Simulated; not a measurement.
C2H7ClSi2 (`C=C[SiH]([SiH3])Cl`), 12 atoms. Charge 0, multiplicity 1. All runs use 4 threads of an INTEL XEON PLATINUM 8581C on a shared host. Correlated methods freeze the cores.

Give the basis size and wall time and peak host memory of each of these runs. RHF-CCSD(T)/def2-TZVPP energy; RKS BLYP-D4/def2-TZVPP energy; RKS PBE0-D4/def2-TZVP relaxation (9 steps); RKS SPW92 (LDA)/def2-TZVPP energy; RKS PBE0-D4/def2-QZVPP energy; direct RPA on PBE orbitals/def2-TZVPP energy; RHF-CCSD(T)/def2-SVP energy; RKS ωB97M-V/def2-QZVPP energy; RKS ωB97M-V/def2-SVP energy; RHF-MP2/def2-QZVPP energy; RKS PBE0-D4/def2-TZVP frequencies; RKS B2PLYP (frozen core)/def2-TZVPP energy. (Estimate.)

The program gave: Other jobs shared the machine, so times are rough.

```csv
level,job,functions,wall time,peak host memory (GiB)
RKS SPW92 (LDA)/def2-TZVPP,energy,286,1.2 s,0.45
RKS BLYP-D4/def2-TZVPP,energy,286,1.9 s,0.45
RKS ωB97M-V/def2-SVP,energy,117,3.1 s,0.41
RHF-CCSD(T)/def2-SVP,energy,117,3.7 s,0.57
direct RPA on PBE orbitals/def2-TZVPP,energy,286,4.3 s,0.73
RKS B2PLYP (frozen core)/def2-TZVPP,energy,286,5 s,0.82
RKS PBE0-D4/def2-QZVPP,energy,534,8 s,2.4
RKS ωB97M-V/def2-QZVPP,energy,534,16 s,2.9
RHF-MP2/def2-QZVPP,energy,534,21 s,3.6
RKS PBE0-D4/def2-TZVP,relaxation (9 steps),215,27 s,0.67
RHF-CCSD(T)/def2-TZVPP,energy,286,110 s,7.9
RKS PBE0-D4/def2-TZVP,frequencies,215,2.4 min,0.68
```

Hardware used for the timed runs behind this: 4 threads of Intel Xeon Platinum 8581C. The machines were shared, and the program was a development build.
